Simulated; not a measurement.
Dispersion coefficients C6 (hartree bohr^6) between ground-configuration atoms and ions, from the Casimir-Polder integral (3/pi) of alpha_A(iw) alpha_B(iw). Method: scalar-relativistic Kohn-Sham, LDA (Slater exchange, VWN5 correlation), spin-unpolarised, spherical densities, finite nucleus; Fermi nuclear charge, rms radius of each element as measured or else 0.836 A^(1/3) + 0.57 fm; computed with a radial shooting solver on a logarithmic mesh with Libxc functionals. Response by self-consistent Sternheimer equations with the Hartree and adiabatic LDA kernel, the relativistic mass of each level held fixed and spin-orbit coupling left out. For heavy and open-shell atoms this level of theory can miss by tens of per cent.

C6        K    Ca+   Sc2+   Ti3+    V4+    Cr5+    Mn6+    Fe7+    Co8+
K      3238
Ca+    1122  439.6
Sc2+  127.4  61.45  14.98
Ti3+  64.59  32.88  9.327  6.040
V4+   41.54  21.57  6.545  4.328  3.142
Cr5+  29.35  15.41  4.865  3.262  2.390   1.831
Mn6+  21.84  11.55  3.748  2.539  1.874   1.444   1.144
Fe7+  16.81  8.942  2.964  2.024  1.502   1.163  0.9248  0.7503
Co8+  13.27  7.092  2.390  1.643  1.226  0.9524  0.7600  0.6184  0.5110

Static polarisabilities (bohr^3): K ([Ar] 4s1) 256.2, Ca+ ([Ar] 4s1) 65.06, Sc2+ ([Ar] 3d1) 5.088, Ti3+ ([Ar] 3d1) 2.329, V4+ ([Ar] 3d1) 1.447, Cr5+ ([Ar] 3d1) 1.004, Mn6+ ([Ar] 3d1) 0.7380, Fe7+ ([Ar] 3d1) 0.5631, Co8+ ([Ar] 3d1) 0.4414. The combination rule 2 Ca Cb / ((alpha_b/alpha_a) Ca + (alpha_a/alpha_b) Cb) gives 56.37 for Ti3+-K, against 64.59 from the integral.

Run times: 9 timed runs behind this took 0.23 to 0.3 s of wall time each (median 0.25 s), on one thread (processor not recorded).
